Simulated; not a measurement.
`B[SiH](O)[SiH3]` + `O=C[SeH]` → `B[Se]C=O` + `O[SiH2][SiH3]`  (cleavage of the B–Si bond)

Calculated with an electronic-structure code (gas phase, PBE0-D4/def2-TZVP geometries, no zero-point term in ΔE). CBS: MP2 limit from def2 TZ/QZ plus the TZ coupled-cluster correction, frozen cores. Functionals use def2-TZVPP. B3LYP here is the variant with VWN-RPA as its local correlation; programs differ in this. HSE06 is defined as in plane-wave codes. For Se outer-core shells are correlated without core-valence functions, which leaves a few kJ/mol of doubt a bond. Scalar relativity is left out up to krypton. Each species was taken in one conformer, which may not be the lowest.

`B[SiH](O)[SiH3]`:

Z-matrix (Å, degrees):
```
Si
O 1 1.659
Si 1 2.364 2 111.5
B 1 1.984 2 112.4 3 -117.5
H 1 1.496 2 110.7 3 117.1
H 2 0.958 1 117.2 3 -60.1
H 3 1.491 1 109.6 2 49.7
H 3 1.488 1 111.9 2 -69.9
H 3 1.488 1 110.2 2 169.1
H 4 1.195 1 123.5 2 12.8
H 4 1.197 1 118.2 2 -172.2
```

`O=C[SeH]`:

Cartesian coordinates in Å:
```
O 0.882 -0.407 1.490
C 0.133 -0.080 0.626
Se 0.589 -0.165 -1.245
H -0.888 0.301 0.806
H -0.717 0.351 -1.677
```

`B[Se]C=O`:

```xyz
7

B     0.383   -1.329    0.346
Se   -0.688   -0.514   -0.994
C    -0.424    1.335   -0.401
O    -0.910    2.272   -0.935
H     0.491   -2.513    0.340
H     0.916   -0.631    1.155
H     0.232    1.380    0.490
```

`O[SiH2][SiH3]`:

Z-matrix (Å, degrees):
```
Si
Si 1 2.347
O 1 1.654 2 112.4
H 1 1.484 2 110.6 3 117.6
H 1 1.493 2 108.5 3 -123.5
H 2 1.489 1 110.0 3 177.8
H 2 1.491 1 110.1 3 58.6
H 2 1.488 1 111.4 3 -61.5
H 3 0.958 1 117.6 2 -58.8
```

```
             level  ΔE (kcal/mol)  difference from CCSD(T)/CBS
       LDA (SPW92)          -25.6                          1.5
            PBE-D4          -24.5                          2.6
         revPBE-D4          -24.2                          2.9
           BLYP-D4          -24.6                          2.5
            B97M-V          -24.2                          2.9
           PBE0-D4          -25.1                          2.0
          B3LYP-D4          -25.2                          1.9
        r2SCANh-D4          -25.7                          1.4
        r2SCAN0-D4          -26.0                          1.1
          HSE06-D4          -25.1                          2.0
          BHLYP-D4          -25.7                          1.4
      CAM-B3LYP-D4          -25.6                          1.5
           ωB97X-V          -25.3                          1.8
           ωB97M-V          -26.2                          0.9
            B2PLYP          -26.8                          0.3
          PBE-QIDH          -27.0                          0.1
               PBE          -24.7                          2.4
            revPBE          -24.2                          2.9
              BLYP          -24.9                          2.2
              PBE0          -25.3                          1.8
           r2SCANh          -25.8                          1.3
           r2SCAN0          -26.1                          1.0
             HSE06          -25.3                          1.8
             BHLYP          -26.0                          1.1
         CAM-B3LYP          -25.8                          1.3
           LC-ωPBE          -25.1                          2.0
RPA@PBE/def2-TZVPP          -27.0                          0.1
       HF/def2-SVP          -25.4                          1.7
      MP2/def2-SVP          -28.8                         -1.7
     CCSD/def2-SVP          -26.5                          0.6
  CCSD(T)/def2-SVP          -27.2                         -0.1
     HF/def2-TZVPP          -25.6                          1.5
SCS-MP2/def2-TZVPP          -28.0                         -0.9
CCSD(T)/def2-TZVPP          -27.0                          0.1
     HF/def2-QZVPP          -25.6                          1.5
    MP2/def2-QZVPP          -29.0                         -1.9
SCS-MP2/def2-QZVPP          -28.0                         -0.9
      HF/CBS(def2)          -25.6                          1.5
     MP2/CBS(def2)          -29.1                         -2.0
    CCSD/CBS(def2)          -26.5                          0.6
       CCSD(T)/CBS          -27.1                            0
```

Q: What do rigid-rotor, harmonic-oscillator terms from PBE0-D4/def2-TZVP frequencies (298.15 K, 1 bar) make of the CCSD(T)/CBS value? (An estimate is asked.)

A: Computed: ΔZPE = +1.1 kcal/mol, ΔH = -26.4 kcal/mol, ΔS = -9 J/(mol·K), ΔG = -25.7 kcal/mol.

Largest T1 diagnostic among the species: 0.016.

In def2-TZVPP, CCSD(T) changes the Hartree–Fock value by −1.4 kcal/mol (the triples alone add −0.6 kcal/mol) and MP2 changes it by −3.4 kcal/mol. From BLYP to BHLYP (50 % exact exchange), in def2-TZVPP and without D4, ΔE moves by −1.1 kcal/mol.

CCSD(T)/CBS has its own doubt, a few kJ/mol and more with outer-core shells, so smaller differences from it don't rank the levels.

Wall times of runs on species here (5 to 11 atoms): revPBE-D4/def2-TZVPP single point (4 runs), 1.7 to 2.9 s each; PBE0-D4/def2-TZVPP single point (4 runs), 2.6 to 4.1 s each; CAM-B3LYP-D4/def2-TZVPP single point (4 runs), 2.6 to 4.7 s each; r2SCANh-D4/def2-TZVPP single point (4 runs), 4 to 7.5 s each; MP2/def2-QZVPP single point (4 runs), 11 to 29 s each; PBE0-D4/def2-TZVP vibrational analysis (4 runs), 69 s to 2.7 min each. They ran on 2 threads of various AMD EPYC and Arm Neoverse processors (where recorded). Some hosts were shared, so the times are rough. The program was a development build.
